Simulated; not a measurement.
Reactions of `N#[C][SnH]([C]#N)[C]#N`.

Program: an electronic-structure code. Geometries: PBE0-D4/def2-TZVP. ΔE: electronic, gas phase. CCSD(T)/CBS adds triple-zeta CCSD(T) − MP2 to the extrapolated MP2 energy (def2 sets, frozen cores). This one scheme is used for every species, atoms too. DFT in def2-TZVPP. Open shells (•) are unrestricted, without spin–orbit coupling. Spin–orbit coupling would lower the free atoms: a little for C; strongly for Sn. Elements past krypton have def2 core potentials. For Ga, In, Sn outer-core shells are correlated without core-valence functions, so the limit isn't a true one: a few kJ/mol of doubt a bond, and 10 to 20 or more in all where bonds break to atoms. Scalar relativity is left out up to krypton. One conformer a species, not always the lowest.

| reaction | MP2/CBS(def2) (kcal/mol) | ωB97M-V (kcal/mol) |
| --- | --- | --- |
| `N#[C][SnH]([C]#N)[C]#N` + `[Cl][GaH][Cl]` → `N#[C][Ga]([Cl])[Cl]` + `N#[C][SnH2][C]#N` | -5.2 | -6.4 |
| `N#[C][SnH]([C]#N)[C]#N` + `c1cc[nH]c1` → `N#Cc1ccc[nH]1` + `N#[C][SnH2][C]#N` | -0.3 | -1.8 |
| `N#[C][SnH]([C]#N)[C]#N` + `C1CCCC1` → `N#CC1CCCC1` + `N#[C][SnH2][C]#N` | 0.0 | -1.9 |
| `N#[C][SnH]([C]#N)[C]#N` + H₂ → `N#[C][SnH2][C]#N` + `C#N` | -2.2 | -5.8 |
| `N#[C][SnH]([C]#N)[C]#N` → 3 C• + H• + 3 N• + Sn• | 907.0 | 869.5 |
| `N#[C][SnH]([C]#N)[C]#N` + `[OH][InH][F]` → `N#C[O][InH][F]` + `N#[C][SnH2][C]#N` | 15.8 | 10.0 |

Task: Give the CCSD(T)/CBS values in the same order. (An estimate is asked.)

Result: The calculation gave: -5.4, 0.4, 0.2, -3.9, 866.9, 14.2 kcal/mol.

Largest T1 diagnostic: 0.017, for `N#C[O][InH][F]`.

Wall-clock times of runs on species here (2 to 16 atoms): PBE0-D4/def2-TZVPP single point (12 runs), 0.05 to 15 s each on 2 to 4 threads, plus one NVIDIA H100 GPU for one of the runs; PBE0-D4/def2-TZVP vibrational analysis (11 runs), 0.15 s to 4.1 min each on 2 to 4 threads, plus one NVIDIA H100 GPU for 2 of the runs. They ran on various AMD EPYC and Arm Neoverse processors (where recorded). Some hosts and some GPUs were shared with other jobs. The program was a development build.
